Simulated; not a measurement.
Geometry optimisation, DFT PBE, scalar-relativistic, plane waves, PAW.

Input file:

```yaml
crystal:
  lattice:
    - [7.53, 0.0, 0.0]
    - [-3.765, 6.521171, 0.0]
    - [0.0, 0.0, 12.0]
  atoms:
    - { symbol: B, position: [0.0, 0.0, 0.0833333] }
    - { symbol: "N", position: [0.2222222, 0.1111111, 0.0833333] }
    - { symbol: B, position: [0.0, 0.3333333, 0.0833333] }
    - { symbol: "N", position: [0.2222222, 0.4444444, 0.0833333] }
    - { symbol: B, position: [0.0, 0.6666667, 0.0833333] }
    - { symbol: "N", position: [0.2222222, 0.7777778, 0.0833333] }
    - { symbol: B, position: [0.3333333, 0.0, 0.0833333] }
    - { symbol: "N", position: [0.5555556, 0.1111111, 0.0833333] }
    - { symbol: B, position: [0.3333333, 0.3333333, 0.0833333] }
    - { symbol: "N", position: [0.5555556, 0.4444444, 0.0833333] }
    - { symbol: B, position: [0.3333333, 0.6666667, 0.0833333] }
    - { symbol: "N", position: [0.5555556, 0.7777778, 0.0833333] }
    - { symbol: B, position: [0.6666667, 0.0, 0.0833333] }
    - { symbol: "N", position: [0.8888889, 0.1111111, 0.0833333] }
    - { symbol: B, position: [0.6666667, 0.3333333, 0.0833333] }
    - { symbol: "N", position: [0.8888889, 0.4444444, 0.0833333] }
    - { symbol: B, position: [0.6666667, 0.6666667, 0.0833333] }
    - { symbol: "N", position: [0.8888889, 0.7777778, 0.0833333] }
    - { symbol: B, position: [0.3283582, 0.3359901, 0.225] }
    - { symbol: H, position: [0.145907, 0.2476953, 0.239875] }
    - { symbol: H, position: [0.4166531, 0.2418378, 0.239875] }
    - { symbol: H, position: [0.4225145, 0.5184372, 0.239875] }
basis:
  ecutwfc: 420.0
kpoints:
  mp_grid: { grid: [2, 2, 1] }
hamiltonian:
  xc: pbe
  pseudopotentials: { kind: paw, paw: { folder: soft_1 } }
scf:
  occupations: { method: gaussian, width: 0.05 }
  lower_state_search: "off"
relax:
  f_tol: 0.03
  max_steps: 60
  adjacent_minimum: "off"
```

Command:

```bash
$ dft run input.yaml --threads 1 --pin off --max-ram 3072MiB --backend cpu --events-out ev --progress --plain --runs-dir out
```

Task: Where does it end, and by what steps?

Result: The run converged. Limits of this set-up: slab without dipole correction. After 18 steps the energy has fallen by 2.815 eV; H21 moved furthest, 1.23 Å. Parted: B9–B19 (1.70 → 2.47 Å). Joined: N4–B19 (2.20 → 1.81 Å).

```json
{"step": "0", "energy less start (eV)": "0.0000", "largest force component (eV/Å)": "5.438", "accepted": "yes"}
{"step": "1", "energy less start (eV)": "-1.2204", "largest force component (eV/Å)": "3.585", "accepted": "yes"}
{"step": "2", "energy less start (eV)": "-1.8521", "largest force component (eV/Å)": "2.064", "accepted": "yes"}
{"step": "3", "energy less start (eV)": "-2.1910", "largest force component (eV/Å)": "0.966", "accepted": "yes"}
{"step": "4", "energy less start (eV)": "-2.3545", "largest force component (eV/Å)": "0.432", "accepted": "yes"}
{"step": "5", "energy less start (eV)": "-2.4274", "largest force component (eV/Å)": "0.085", "accepted": "yes"}
{"step": "6", "energy less start (eV)": "-2.4632", "largest force component (eV/Å)": "0.059", "accepted": "yes"}
{"step": "7", "energy less start (eV)": "-2.4849", "largest force component (eV/Å)": "0.079", "accepted": "yes"}
{"step": "8", "energy less start (eV)": "-2.5021", "largest force component (eV/Å)": "0.120", "accepted": "yes"}
{"step": "9", "energy less start (eV)": "-2.5152", "largest force component (eV/Å)": "0.294", "accepted": "yes"}
{"step": "10", "energy less start (eV)": "-2.5443", "largest force component (eV/Å)": "0.130", "accepted": "yes"}
{"step": "11", "energy less start (eV)": "-2.5857", "largest force component (eV/Å)": "0.232", "accepted": "yes"}
{"step": "12", "energy less start (eV)": "-2.6537", "largest force component (eV/Å)": "0.431", "accepted": "yes"}
{"step": "13", "energy less start (eV)": "-2.7322", "largest force component (eV/Å)": "0.685", "accepted": "yes"}
{"step": "14", "energy less start (eV)": "-2.7938", "largest force component (eV/Å)": "0.321", "accepted": "yes"}
{"step": "15", "energy less start (eV)": "-2.7817", "largest force component (eV/Å)": "0.673", "accepted": "no"}
{"step": "16", "energy less start (eV)": "-2.8118", "largest force component (eV/Å)": "0.111", "accepted": "yes"}
{"step": "17", "energy less start (eV)": "-2.8144", "largest force component (eV/Å)": "0.081", "accepted": "yes"}
{"step": "18", "energy less start (eV)": "-2.8153", "largest force component (eV/Å)": "0.008", "accepted": "yes"}
```

```xyz
22
Lattice="7.5300 0.0000 0.0000 -3.7650 6.5212 0.0000 0.0000 0.0000 12.0000" Properties=species:S:1:pos:R:3
B 0.220 -0.129 0.887
N 1.476 0.595 0.890
B -1.057 2.032 0.997
N 0.220 2.770 1.164
B -2.291 4.219 0.887
N -1.036 4.944 0.889
B 2.731 -0.128 0.880
N 3.985 0.596 0.884
B 1.497 2.032 0.997
N 2.731 2.769 0.890
B 0.220 4.244 0.997
N 1.475 4.944 0.890
B 5.239 -0.128 0.880
N 6.494 0.595 0.890
B 3.985 2.044 0.880
N 5.239 2.769 0.889
B 2.730 4.219 0.887
N 3.985 4.943 0.866
B 0.218 2.770 2.976
H -0.798 2.185 3.272
H 1.233 2.184 3.274
H 0.218 3.943 3.272
```

The run took 2.4 min on 1 thread of Intel(R) Xeon(R) Platinum 8259CL CPU @ 2.50GHz (Skylake/Cascade Lake), with other jobs on the host, peak memory 0.77 GiB.
